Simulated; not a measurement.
Isolated molecules relaxed with PBE0-D4/def2-TZVP; ΔE leaves out vibrations. CBS: MP2 limit from def2 TZ/QZ plus the TZ coupled-cluster correction, frozen cores. This one scheme is used for every species. Functionals use def2-TZVPP. For Ge outer-core shells are correlated without core-valence functions, which leaves a few kJ/mol of doubt a bond. Scalar relativity is left out up to krypton. Each species was taken in one conformer, which may not be the lowest.

Consider the formal exchange of groups at a Ge–N bond: `[NH2][GeH2][CH2]F` + `C=C` → `C=[CH][GeH2][CH2]F` + NH₃.

`[NH2][GeH2][CH2]F`:

Cartesian coordinates in Å:
```
N 0.418 1.565 0.841
Ge 0.807 -0.059 0.073
C -0.785 -0.987 -0.656
F -1.718 -1.172 0.359
H -0.219 1.499 1.624
H 0.058 2.255 0.195
H 1.435 -0.937 1.166
H 1.786 0.198 -1.087
H -1.257 -0.395 -1.446
H -0.525 -1.967 -1.067
```

`C=C`:

```xyz
6

C     0.117    0.649   -0.055
C    -0.117   -0.649    0.055
H     0.824    1.157    0.592
H    -0.390    1.258   -0.795
H    -0.824   -1.157   -0.592
H     0.390   -1.258    0.795
```

`C=[CH][GeH2][CH2]F`:

```xyz
12

C    -1.942   -0.473    1.111
C    -0.631   -0.610    0.954
Ge    0.253   -0.442   -0.760
C     1.543    1.055   -0.700
F     2.491    0.817    0.287
H    -2.416   -0.561    2.085
H    -2.605   -0.269    0.275
H    -0.014   -0.815    1.826
H     1.025   -1.725   -1.117
H    -0.802   -0.142   -1.842
H     2.065    1.169   -1.655
H     1.035    1.994   -0.465
```

NH₃:

Cartesian coordinates in Å:
```
N -0.160 -0.082 -0.217
H 0.635 0.464 -0.523
H -0.678 0.490 0.439
H 0.203 -0.872 0.301
```

Is it downhill or uphill in electronic energy at CCSD(T)/CBS, and by how much? (Best estimate.)

Computed: Uphill: ΔE = +10.3 kJ/mol.

What do these levels give: ωB97X-V, r2SCAN, PBE0, HF/def2-TZVPP, CCSD/def2-TZVPP, MP2/def2-QZVPP? (Best estimate.)

Computed: ωB97X-V 13.9, r2SCAN 12.6, PBE0 11.5, HF/def2-TZVPP 23.9, CCSD/def2-TZVPP 12.6, MP2/def2-QZVPP 9.3 kJ/mol.

Largest T1 diagnostic among the species: 0.011.

In def2-TZVPP, CCSD(T) changes the Hartree–Fock value by −13.0 kJ/mol (the triples alone add −1.7 kJ/mol) and MP2 changes it by −14.4 kJ/mol. The D4 term adds −3.6 kJ/mol with B3LYP and −2.1 kJ/mol with PBE0; it sums over pairs of atoms, weighted by their polarisabilities, and B3LYP, whose exchange is more repulsive, gets the larger term.

B3LYP here is the variant with VWN-RPA as its local correlation; programs differ in this.

Wall-clock times of runs on species here (4 to 12 atoms): PBE0-D4/def2-TZVPP single point (4 runs), 0.46 to 3.7 s each on 2 to 4 threads; wB97X-V/def2-TZVPP single point (4 runs), 1.5 to 9 s each on 2 to 4 threads; CCSD(T)/def2-QZVPP single point (2 runs), 7 to 10 s each on 2 threads, plus one NVIDIA H100 GPU for one of the runs; PBE0-D4/def2-TZVP vibrational analysis (3 runs), 7.5 s to 1.9 min each on 2 to 4 threads; MP2/def2-QZVPP single point (2 runs), 19 to 32 s each on 4 threads; CCSD(T)/def2-TZVPP single point (4 runs), 1.6 s to 5.8 min each on 2 to 4 threads. They ran on AMD EPYC 7R13 or Arm Neoverse V1. The hosts and some GPUs were shared, so the times are rough. The program was a development build.
